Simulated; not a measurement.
The table gives one normalised radial function P(r) = r R(r) (large component) of Cf2+ in [Xe] 4f14 5d10 5f10 6s1.5 6p6 7s0.5 (r in bohr). All-electron calculation, Dirac Kohn-Sham, LDA (Slater exchange, Perdew-Wang correlation), spin-unpolarised, spherical densities, finite nucleus; open shells fill j = l - 1/2 first; Fermi nuclear charge, rms radius 5.84 fm (estimated from 0.836 A^(1/3) + 0.57 fm). Program: a radial shooting solver on a logarithmic mesh with Libxc functionals.

r           P
0.001804   0.0000
0.002117   0.0000
0.002464   0.0000
0.002892   0.0000
0.003367   0.0000
0.003951   0.0000
0.004637   0.0000
0.005398   0.0000
0.006334   0.0000
0.007433   0.0001
0.008654   0.0001
0.01016    0.0002
0.01182    0.0003
0.01387    0.0006
0.01628    0.0010
0.01895    0.0017
0.02224    0.0029
0.02589    0.0049
0.03039    0.0084
0.03566    0.0140
0.04151    0.0225
0.04871    0.0362
0.05717    0.0570
0.06655    0.0855
0.0781     0.1270
0.09092    0.1790
0.1067     0.2469
0.1252     0.3250
0.1458     0.4011
0.1711     0.4698
0.2007     0.5083
0.2337     0.4977
0.2742     0.4201
0.3192     0.2757
0.3746     0.0556
0.4396    -0.2119
0.5118    -0.4756
0.6006    -0.7209
0.6992    -0.8890
0.8206    -0.9769
0.9629    -0.9739
1.121     -0.9028
1.315     -0.7813
1.544     -0.6381
1.797     -0.5011
2.109     -0.3693
2.455     -0.2625
2.881     -0.1725
3.381     -0.1053
3.936     -0.0607
4.619     -0.0306
5.421     -0.0135
6.311     -0.0054
7.405     -0.0017
8.621     -0.0005
10.12     -0.0001

Which n and l does it have? It may be an empty orbital.

Answer. n = 5, l = 3: the number of nodes gives n - l - 1 = 1, the rise at small r points to l (this Dirac orbital starts outside the nucleus as r^gamma with gamma = sqrt((l + 1)^2 - (Z/c)^2) = 3.94; the j = 7/2 orbital of l + 1 starts with the same power, but with a smaller coefficient, and then steepens), and the extent must fit the shell. The curve is that of 5f7/2; the two j differ most near the nucleus, where j = l - 1/2 has the larger amplitude, and in heavy atoms j = l - 1/2 is also the more compact. 5f7/2: eigenvalue -20.137 eV, 1 radial node at r = 0.388 bohr, <r> = 1.19 bohr, 90 % of the charge inside 1.92 bohr.

Time and hardware: the run behind this took 0.26 s of wall time on one thread (processor not recorded).
